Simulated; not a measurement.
The same substitution along the group F, Cl, I.

Gas-phase electronic energies from the program, PBE0-D4/def2-TZVP geometries. CCSD(T)/CBS adds triple-zeta CCSD(T) − MP2 to the extrapolated MP2 energy (def2 sets, frozen cores). DFT in def2-TZVPP. def2 core potentials past Kr. For I, Te outer-core shells are correlated without core-valence functions, which leaves a few kJ/mol of doubt a bond. One conformer a species, not always the lowest.

```
                                reaction  B2PLYP (kJ/mol)  LDA (SPW92) (kJ/mol)  PBE0-D4 (kJ/mol)  HF/CBS(def2) (kJ/mol)
    `CC(F)CF` + H₂Te → `FC[TeH]` + `CCF`               20                    30                22                     32
`CC(Cl)CCl` + H₂Te → `ClC[TeH]` + `CCCl`               21                    37                25                     24
    `CC(I)CI` + H₂Te → `[TeH]CI` + `CCI`               14                    31                20                     12
```

(1) Give the CCSD(T)/CBS values in the same order. (An estimate is asked.)

Largest T1 diagnostic: 0.011, for `FC[TeH]`.

Answers

(1) The calculation gave: 20, 22, 18 kJ/mol.

Wall times of runs on species here: PBE0-D4/def2-TZVP vibrational analysis (10 runs), 1.5 s to 2.3 min each. They ran on 2 to 4 threads of various AMD EPYC, Arm Neoverse and Intel Xeon processors (where recorded), plus one NVIDIA H100 GPU for one of the runs. Some shared hosts and GPUs; development build.
